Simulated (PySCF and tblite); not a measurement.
Results of a calculation; reference values are marked as such.
Stationary points of C7H9NO at GFN2-xTB, in Å:

Structure A

```
 1 C    -2.786   -0.602    1.214
 2 C    -2.252    0.032    0.188
 3 N    -0.869    0.298    0.094
 4 C     0.058   -0.634   -0.496
 5 C     1.371    0.088   -0.390
 6 C     2.634   -0.520   -0.882
 7 C     1.172    1.275    0.184
 8 C    -0.260    1.452    0.507
 9 O    -0.812    2.397    1.025
10 H    -2.184   -0.944    2.039
11 H    -3.844   -0.789    1.270
12 H    -2.855    0.397   -0.639
13 H    -0.204   -0.850   -1.540
14 H     0.069   -1.585    0.051
15 H     3.471    0.153   -0.719
16 H     2.829   -1.459   -0.364
17 H     2.560   -0.740   -1.947
18 H     1.902    2.031    0.404
```

Structure B

```
 1 C    -3.073    0.104    1.099
 2 C    -2.133   -0.435    0.336
 3 N    -0.811   -0.019    0.249
 4 C     0.124   -0.699   -0.616
 5 C     1.402    0.061   -0.416
 6 C     2.648   -0.308   -1.134
 7 C     1.190    1.042    0.462
 8 C    -0.214    1.030    0.915
 9 O    -0.747    1.777    1.706
10 H    -2.870    0.944    1.737
11 H    -4.071   -0.294    1.092
12 H    -2.344   -1.282   -0.305
13 H    -0.207   -0.665   -1.661
14 H     0.233   -1.752   -0.330
15 H     3.458    0.363   -0.863
16 H     2.938   -1.329   -0.889
17 H     2.493   -0.258   -2.212
18 H     1.895    1.766    0.823
```

Structure C

```
 1 C    -2.795   -0.941    0.647
 2 C    -2.162    0.224    0.635
 3 N    -0.840    0.418    0.294
 4 C     0.067   -0.627   -0.108
 5 C     1.349    0.114   -0.362
 6 C     2.577   -0.592   -0.805
 7 C     1.161    1.413   -0.125
 8 C    -0.228    1.656    0.298
 9 O    -0.768    2.698    0.598
10 H    -2.318   -1.869    0.383
11 H    -3.830   -0.995    0.927
12 H    -2.651    1.151    0.902
13 H    -0.292   -1.136   -1.010
14 H     0.181   -1.377    0.683
15 H     3.395    0.111   -0.935
16 H     2.869   -1.342   -0.070
17 H     2.399   -1.106   -1.749
18 H     1.878    2.207   -0.213
```

Geometries: GFN2-xTB; energies: PBE0/pcSseg-1 + D3(BJ); zero-point and thermal terms from GFN2-xTB harmonic modes (soft modes blended into free rotors).

Task: Which structure is a saddle point, and along which motion?

Result: A: one imaginary mode (136i cm⁻¹ at GFN2-xTB, mostly on C1, H10, H12), along the rotation about the C2–N3 bond (torsion C1–C2–N3–C4 from 0° to 180°, rising).

Task: Give their symmetry and energies above the lowest.

Result: A C1, 10.2 kcal/mol; B Cs, 3.5 kcal/mol; C Cs, 0.0 kcal/mol.

The calculation behind this (18 atoms in its input) took 1.8 min of wall time on one thread of Intel Xeon Platinum 8581C, with a peak memory of 0.9 GiB. The host was shared with other jobs, which can slow a run.
